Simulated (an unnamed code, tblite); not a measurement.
Cost and result up the ladder for S-phenylphenoxathiinium tetracyanoborate (C22H13BN4OS) (42 atoms). Charge 0, multiplicity 1. Geometry: PBE-D4/def2-SVP.

```xyz
42

N     6.2676   -1.5940   -1.4210
C     5.1737   -1.2185   -1.2315
B     3.6948   -0.7117   -0.9763
C     2.9928   -1.4389    0.2686
N     2.3622   -1.8851    1.1534
C     2.7308   -0.9632   -2.2328
N     1.9100   -1.0953   -3.0619
C     3.6159    0.8561   -0.6630
N     3.4247    1.9808   -0.3876
C    -2.4733    2.6699   -2.7065
C    -2.6722    2.6329   -1.3152
C    -1.8406    1.8495   -0.5030
C    -0.8156    1.1149   -1.1167
S     0.3228    0.0582   -0.1801
C    -0.5897   -1.4689   -0.0302
C    -0.4698   -2.3977   -1.0780
C    -1.2152   -3.5796   -1.0299
C    -2.0665   -3.8280    0.0618
C    -2.1689   -2.9089    1.1100
C    -1.4227   -1.7185    1.0749
O    -1.5653   -0.8873    2.1513
C    -0.7093    0.1456    2.4036
C    -0.7824    0.7077    3.6906
C     0.0638    1.7636    4.0410
C     0.9990    2.2710    3.1207
C     1.0822    1.7245    1.8368
C     0.2167    0.6731    1.4825
C    -0.5877    1.1432   -2.5028
C    -1.4378    1.9287   -3.2966
H    -3.1308    3.2889   -3.3354
H    -3.4813    3.2204   -0.8557
H    -1.9803    1.8254    0.5880
H     0.2042   -2.1829   -1.9230
H    -1.1269   -4.3094   -1.8470
H    -2.6523   -4.7582    0.1035
H    -2.8108   -3.0911    1.9835
H    -1.5063    0.2816    4.3994
H     0.0000    2.1896    5.0533
H     1.6727    3.0924    3.4029
H     1.8192    2.0998    1.1059
H     0.2308    0.5556   -2.9524
H    -1.2782    1.9636   -4.3850
```

The unnamed code on 2 threads of AMD EPYC 7R13 on a shared host and a share (18 GiB) of an NVIDIA H100 80GB HBM3; xTB runs through tblite on one thread. Times are rough, summed over both states, and most runs start from the orbitals of an earlier one. r2SCAN0-D4/def2-TZVP serves as the yardstick here, not as an exact answer. The other state is a doublet.

The xTB rows come from tblite. Single mean-field runs in def2-TZVP are fitted with def2-universal-jkfit. HOMO above LUMO, or a gap near zero within one spin, warns that the state may not be the lowest or that an electron is smeared out.

Raw xTB energies of ions are shifted by several eV.

| level | functions | wall time |
| --- | --- | --- |
| GFN2-xTB | 134 | – |
| GFN1-xTB | 147 | – |
| r2SCAN0-D4/def2-TZVP | 983 | 61 s |
| PBE0-D4/def2-TZVP (with forces) | 983 | 63 s |
| PBE-D4/def2-TZVP (with forces) | 983 | 73 s |

(1) Estimate what each level gives for the vertical IE (eV).

Results:

(1) 
```csv
level,vertical IE (eV),difference from r2SCAN0-D4/def2-TZVP (eV),remarks
GFN2-xTB,12.48,3.64,–
GFN1-xTB,13.58,4.74,–
r2SCAN0-D4/def2-TZVP,8.84,0.00,–
PBE0-D4/def2-TZVP (with forces),8.82,-0.02,–
PBE-D4/def2-TZVP (with forces),8.48,-0.36,gap within one spin near zero (+1 doublet)
```
